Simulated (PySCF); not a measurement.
One of the candidates below gave these computed data.

* UV, first state: lowest singlet excitation: 4.00 eV (310 nm, f = 0.000) [TDDFT CAM-B3LYP/def2-SVPD]
* NMR, other nuclei: isotropic shieldings of nuclei other than C and H, by class: -374 (1 O), 426 (1 Si), 460 (1 Si), 587 (1 P) ppm [GIAO PBE0/pcSseg-1]
* 1H NMR: chemical shifts (computed TMS as zero) by class: 4.67 (1 H), 3.61 (3 H), 2.35 (3 H), 1.59 (2 H) ppm [GIAO PBE0/pcSseg-1]
* Triplet: lowest triplet excitation (Tamm–Dancoff): 3.46 eV [TDA CAM-B3LYP/def2-SVPD]
* Rotational structure: rotational constants A, B, C: 1.576, 0.507, 0.413 GHz [GFN2-xTB]
* UV, strongest line: among the 8 lowest singlet transitions: S3 at 5.30 eV (234 nm, f = 0.228) [TDDFT CAM-B3LYP/def2-SVPD]
* 13C NMR: chemical shifts (computed TMS as zero) by class: 187.2 (1 C), 113.8 (1 C), 100.4 (1 C), 36.4 (1 C) ppm [GIAO PBE0/pcSseg-1]

The electronic properties come from PySCF, for the isolated species, density fitting. Levels stand in brackets. One conformer (not necessarily the lowest) at the GFN2-xTB geometry, without solvent, vibrations or thermal averaging. Each NMR value is the plain mean over a class of atoms that symmetry, rotation or inversion makes alike.

Task: Which candidate is it?
A. `C[SiH2]P[SiH2]C#CC=O`
B. `CC#C[Si@@H](P)O[SiH3]`
C. `CC(=O)C#C[Si@H]([SiH3])P`

Result: C. It is `CC(=O)C#C[Si@H]([SiH3])P`. Numbering: `[CH3:1][C:2](=[O:3])[C:4]#[C:5][Si@H:6]([SiH3:7])[PH2:8]`. 4 carbons fall into 4 classes; from least to most shielded: ketone carbonyl carbon [C2] (187.2 ppm), alkyne carbon [C4] (113.8 ppm), alkyne carbon [C5] (100.4 ppm), methyl carbon next to a carbonyl [C1] (36.4 ppm). Hydrogen classes from least to most shielded: 1 H on an SiH silicon, Si6 (4.67 ppm), 3 H on an SiH3 silicon, Si7 (3.61 ppm), 3 H on a methyl carbon next to a carbonyl, C1 (2.35 ppm), 2 H on a three-coordinate phosphorus, P8 (1.59 ppm). The other shieldings belong to: -374 ppm, ketone oxygen [O3]; 426 ppm, SiH silicon [Si6]; 460 ppm, SiH3 silicon [Si7]; 587 ppm, three-coordinate phosphorus [P8]. S1 is mainly HOMO−1→LUMO (weight 0.83); the largest Löwdin shares of the orbital it empties are 0.58 on the ketone oxygen, 0.10 on an alkyne carbon, 0.08 on the ketone carbonyl carbon and 0.07 on the methyl carbon next to a carbonyl, of the orbital it fills 0.21 on the ketone oxygen, 0.21 on the ketone carbonyl carbon, 0.19 on an alkyne carbon and 0.15 on an alkyne carbon. The optimised geometry has point group C1 and is an asymmetric top.

The others, at the same levels:
- `C[SiH2]P[SiH2]C#CC=O` fails: its computed 13C shifts are 181.0 (1 C), 112.3 (1 C), 104.1 (1 C), -6.1 (1 C) ppm, 1H shifts are 9.53 (1 H), 4.80 (2 H), 4.58 (2 H), 0.77 (1 H), 0.27 (3 H) ppm and rotational constant A is 3.993 GHz (against 1.576 GHz).
- `CC#C[Si@@H](P)O[SiH3]` fails: it has 3 carbons where the 13C data count 4; its computed 13C shifts are 114.5 (1 C), 87.0 (1 C), 5.8 (1 C) ppm, 1H shifts are 5.81 (1 H), 5.11 (3 H), 2.10 (3 H), 1.20 (2 H) ppm and rotational constant A is 1.458 GHz (against 1.576 GHz).

Each candidate is one conformer, not necessarily the lowest. Dipoles, sizes and rotational constants follow the conformer. The torsions of the flexible species, by atom-mapped SMILES:
- `[CH3:1][C:2](=[O:3])[C:4]#[C:5][Si@H:6]([SiH3:7])[PH2:8]`: H–P8–Si6–C5 59°, H–P8–Si6–C5 -33°
- `[CH3:1][SiH2:2][PH:3][SiH2:4][C:5]#[C:6][CH:7]=[O:8]`: C1–Si2–P3–Si4 -77°, Si2–P3–Si4–C5 -163°
- `[CH3:1][C:2]#[C:3][Si@@H:4]([PH2:5])[O:6][SiH3:7]`: C3–Si4–O6–Si7 -68°, H–P5–Si4–C3 -161°, H–P5–Si4–C3 -68°

Wall time of the runs: PBE0/pcSseg-1 NMR shielding (3 runs, 16 to 17 atoms), 46 to 83 s each; TDDFT B3LYP/def2-SVPD (17 atoms), 1.7 min; TDDFT CAM-B3LYP/def2-SVPD (17 atoms), 2.3 min. They ran on one thread of Arm Neoverse N1. The times give a sense of scale, and aren't a controlled comparison. The hosts were shared with other jobs.
